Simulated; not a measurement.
Reaction (redistribution): `O[Si](F)(F)O[SiH3]` + `N=C([SiH3])O[SiH3]` → `O[Si](F)(O[SiH3])O[SiH3]` + `N=C(F)[SiH3]`

Isolated molecules relaxed with PBE0-D4/def2-TZVP; ΔE leaves out vibrations. CCSD(T)/CBS adds triple-zeta CCSD(T) − MP2 to the extrapolated MP2 energy (def2 sets, frozen cores). DFT in def2-TZVPP. One conformer a species, not always the lowest.

```
             level  ΔE (kJ/mol)
         r2SCAN-D4         43.8
           PBE0-D4         44.6
              PBE0         45.0
SCS-MP2/def2-QZVPP         47.6
```

(1) What does CCSD(T)/CBS give? (An estimate is asked.)

Largest T1 diagnostic among the species: 0.014.

Answers

(1) The program gave: +46.6 kJ/mol. The listed levels differ from it by -2.8, -2.0, -1.6, 1.0 kJ/mol.

In def2-TZVPP, CCSD(T) changes the Hartree–Fock value by +11.2 kJ/mol (the triples alone add +2.1 kJ/mol) and MP2 changes it by +16.9 kJ/mol.

CCSD(T)/CBS has its own doubt, a few kJ/mol and more with outer-core shells, so smaller differences from it don't rank the levels.

Wall-clock times of runs on species here: PBE0-D4/def2-TZVP vibrational analysis (2 runs), 77 s to 1.9 min each. They ran on 2 to 4 threads of Arm Neoverse V2 or Intel Xeon Platinum 8581C. Shared hosts; development build.
